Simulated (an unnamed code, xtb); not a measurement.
Relative energy of two structures of C2H5CuOSi

We compare a, `CC[Si](=O)[Cu]`, a singlet, with b, a singlet given by its coordinates. Both are isolated molecules in the gas phase, relaxed with PBE-D3(BJ)/def2-SVP; the shapes shown needn't be the lowest conformers.

a (Å):

```xyz
10

C     0.9232    1.9218   -1.4384
C     0.1552    1.6004   -0.1570
Cu   -2.0794    0.8242   -2.5968
O    -2.2553   -0.0783    0.6589
Si   -1.4829    0.6684   -0.4760
H     1.3312    1.0052   -1.9122
H     0.2617    2.4031   -2.1935
H     1.7730    2.6106   -1.2551
H     0.7458    0.9978    0.5653
H    -0.1423    2.5275    0.3842
```

b (Å):

```json
{"atom": "C", "x (Å)": "-0.9131", "y (Å)": "-0.9855", "z (Å)": "-0.6680"}
{"atom": "C", "x (Å)": "-0.6707", "y (Å)": "0.1856", "z (Å)": "0.2830"}
{"atom": "Cu", "x (Å)": "1.0601", "y (Å)": "1.0455", "z (Å)": "0.1140"}
{"atom": "O", "x (Å)": "4.1030", "y (Å)": "0.8872", "z (Å)": "-1.9033"}
{"atom": "Si", "x (Å)": "3.0485", "y (Å)": "1.2898", "z (Å)": "-0.8463"}
{"atom": "H", "x (Å)": "-0.7414", "y (Å)": "-0.1311", "z (Å)": "1.3479"}
{"atom": "H", "x (Å)": "-0.8528", "y (Å)": "-0.6803", "z (Å)": "-1.7329"}
{"atom": "H", "x (Å)": "-0.1761", "y (Å)": "-1.8023", "z (Å)": "-0.5242"}
{"atom": "H", "x (Å)": "-1.4205", "y (Å)": "0.9948", "z (Å)": "0.1342"}
{"atom": "H", "x (Å)": "-1.9219", "y (Å)": "-1.4357", "z (Å)": "-0.5212"}
```

Close contacts (Å): C1–C2 1.53, C2–Cu3 1.94, Cu3–Si5 2.22, O4–Si5 1.55, C1–H7 1.11, C1–H8 1.11, C1–H10 1.11, C2–H6 1.11, C2–H9 1.11.

Estimate E(b) − E(a) at the level CCSD(T)/def2-SVP + ΔMP2/def2-TZVPP.

Calculated at CCSD(T)/def2-SVP + ΔMP2/def2-TZVPP: E(b) − E(a) = +9.3 kcal/mol, so structure a lies lower.

Level by level:

```csv
level,geometry,E(b) − E(a) (kcal/mol),departure from the last row (kcal/mol),"job, with rough time for the two"
PBE-D3(BJ)/def2-SVP,PBE-D3(BJ)/def2-SVP,+6.4,−2.9,"optimisation, 82 s"
HF/def2-SVP,PBE-D3(BJ)/def2-SVP,+29.2,+19.9,part of the CCSD(T) run
MP2/def2-SVP,PBE-D3(BJ)/def2-SVP,+2.8,−6.5,part of the CCSD(T) run
CCSD(T)/def2-SVP,PBE-D3(BJ)/def2-SVP,+7.8,−1.5,single point
CCSD(T)/def2-SVP + ΔMP2/def2-TZVPP,PBE-D3(BJ)/def2-SVP,+9.3,,"single point, 87 s"
```

None of the levels shown reverses the order. The largest departure from CCSD(T)/def2-SVP + ΔMP2/def2-TZVPP is that of HF/def2-SVP, 19.9 kcal/mol. Levels run at GFN2-xTB geometries aren't shown. The last row adds to CCSD(T) the change of the MP2 difference between the two basis sets, here +1.5 kcal/mol.

With harmonic frequencies from PBE-D3(BJ)/def2-SVP (ideal gas, rigid rotor, one conformer each, 298.15 K, 1 atm): on the last row, ΔE + ΔZPE = +8.5 kcal/mol. A mode under 50 cm⁻¹ makes harmonic enthalpies and free energies unreliable, so none is given.

The T1 diagnostic of structures a and b is large, so the coupled-cluster value is less sure. The correlated steps freeze 13 core orbitals; the last core shell of Cu is correlated, in a basis made for valence electrons. Programs: unnamed code; the last row on 2 threads of Arm Neoverse V1 on a shared host.

Cost: 15 timed runs behind this (inputs of 10 atoms), on 2 threads of Arm Neoverse V1. The machines were shared with other jobs. The unnamed code was a development build.
